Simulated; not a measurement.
Reactions of CH7B2N, SMILES `BCBN`.

Calculated with an electronic-structure code (gas phase, PBE0-D4/def2-TZVP geometries, no zero-point term in ΔE). CBS: MP2 limit from def2 TZ/QZ plus the TZ coupled-cluster correction, frozen cores. This one scheme is used for every species. Functionals use def2-TZVPP. For Br, Ga, Se outer-core shells are correlated without core-valence functions, which leaves a few kJ/mol of doubt a bond. Scalar relativity is left out up to krypton. Each species was taken in one conformer, which may not be the lowest.

```csv
reaction,ωB97M-V (kcal/mol),PBE0-D4 (kcal/mol)
`BCBN` + H–F → `NBCF` + BH₃,25.9,27.9
`BCBN` + `OC(F)Cl` → `BOC(F)Cl` + `CBN`,-25.8,-24.5
`BCBN` + `N=CO` → `NB/N=C/O` + `BC`,-12.9,-12.7
`BCBN` + CH₄ → `BCBC` + NH₃,33.3,33.1
`BCBN` + NH₃ → `NBN` + `BC`,-18.3,-17.8
`BCBN` + `[SiH3]CCBr` → `NBCBr` + `BCC[SiH3]`,4.1,4.2
`BCBN` + `OCF` → `NBOCF` + `BC`,-23.7,-22.3
`BCBN` + `C#CC` → `BCC#C` + `CBN`,3.9,4.2
`BCBN` + `[SH][GaH][Cl]` → `B[S][GaH][Cl]` + `CBN`,-16.1,-17.0
`BCBN` + `[SiH3][SeH]` → `NB[Se][SiH3]` + `BC`,-10.1,-11.1
```

Question: Give the CCSD(T)/CBS values in the same order. (Estimate.)

Answer: Computed: 28.1, -26.1, -12.4, 32.7, -17.4, 3.8, -23.2, 3.8, -17.0, -11.3 kcal/mol.

Largest T1 diagnostic: 0.015, for `NB/N=C/O`.

Wall-clock times of runs on species here (2 to 13 atoms): PBE0-D4/def2-TZVPP single point (25 runs), 0.15 to 5.5 s each; PBE0-D4/def2-TZVP vibrational analysis (22 runs), 1.2 s to 3.3 min each. They ran on 2 to 4 threads of various AMD EPYC, Arm Neoverse and Intel Xeon processors (where recorded). Some hosts were shared, and the program was a development build.
